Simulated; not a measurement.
Spin states of [ZrCl4]+, started from a rough parent molecule geometry. Each multiplicity (2, 4) was relaxed separately from this start (or a copy with other small noise):

```xyz
5

Zr    -0.0039     0.0038     0.0121
Cl     1.7750    -0.5705    -1.1974
Cl     0.6533     0.5091     2.0716
Cl    -0.9588     1.7999    -0.9222
Cl    -1.4656    -1.7423     0.0359
```

Charge 1. Energies are electronic, without zero-point terms. Only these multiplicities were tried. The multiplicity alone is fixed; the spatial state is the one that the search reached.

Problem. Give the order of the spin states from PBE0/def2-TZVP with def2 ECPs (unrestricted).

Solution. Doublet < quartet. The doublet lies lowest; the quartet follows 82.9 kcal/mol above it.

```tsv
state	ΔE (kcal/mol)	<S²>	point group	bonding	Hessian
doublet	0.0	0.76	C2v	same bonds, four-coordinate with largest angles of 116° and 116°, with a short Cl···Cl contact of 2.72 Å	minimum
quartet	82.9	3.76	C2	same bonds, four-coordinate with largest angles of 154° and 154°, with two short Cl···Cl contacts of 2.66 Å	minimum
```

- doublet: distances Zr1–Cl2 2.409 Å, Zr1–Cl3 2.266 Å, Zr1–Cl4 2.266 Å, Zr1–Cl5 2.409 Å; angles at Zr1 69, 115, 116, 116, 116, 116°.
- quartet: distances Zr1–Cl2 2.434 Å, Zr1–Cl3 2.434 Å, Zr1–Cl4 2.440 Å, Zr1–Cl5 2.440 Å; angles at Zr1 66, 66, 97, 136, 154, 154°.

Spin–orbit coupling is left out, which matters for heavy atoms.
